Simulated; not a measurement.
All-electron atom: W IV in [Xe] 4f14 5d3.

Calculated with a radial shooting solver on a logarithmic mesh with Libxc functionals: scalar-relativistic Kohn-Sham, PBE, spin-polarised, spherical densities, finite nucleus; open shells are filled with parallel spins first (spin-orbit coupling, left out, can overturn this in heavy ions); Fermi nuclear charge, rms radius 5.3658 fm.

Energy parts (hartree):
total: -16138.2193
kinetic: 17775.6655
electron-nucleus: -39821.3815
Hartree: 6229.4317
exchange-correlation: -321.9350

Orbitals (lengths in bohr, moments of r in powers of bohr):
orbital  occ.  eigenvalue (hartree)       <r^4>
1s up       1             -2554.048   5.819e-07
1s down     1             -2554.048   5.819e-07
2s up       1             -441.7350  0.00008754
2s down     1             -441.7293  0.00008754
2p up       3             -386.5434  0.00006873
2p down     3             -386.5389  0.00006873
3s up       1             -102.5539    0.003218
3s down     1             -102.5525    0.003218
3p up       3             -86.20183    0.003462
3p down     3             -86.20020    0.003462
3d up       5             -67.36945    0.002676
3d down     5             -67.36586    0.002676
4s up       1             -22.00196     0.07553
4s down     1             -21.99722     0.07553
4p up       3             -16.63635      0.1007
4p down     3             -16.63202      0.1007
4d up       5              -9.82869      0.1484
4d down     5              -9.82347      0.1479
4f up       7              -2.28878      0.5116
4f down     7              -2.27660      0.4859
5s up       1              -3.98703       2.395
5s down     1              -3.93267       2.333
5p up       3              -2.66897       4.575
5p down     3              -2.59635       4.461
5d up       3              -1.18031       20.78
5d down     0              -1.08961       21.42
6s up       0              -1.06668       79.29
6s down     0              -0.99101       81.59
6p up       0              -0.78351       168.7

The highest occupied level is 5d up at -32.118 eV. The density falls to 0.001 e/bohr^3 at r = 3.41 bohr.

Run on one thread of a shared host, so times are rough (Arm Neoverse N1): 0.41 s of CPU time, 0.41 s wall, 17 iterations on 2259 mesh points.
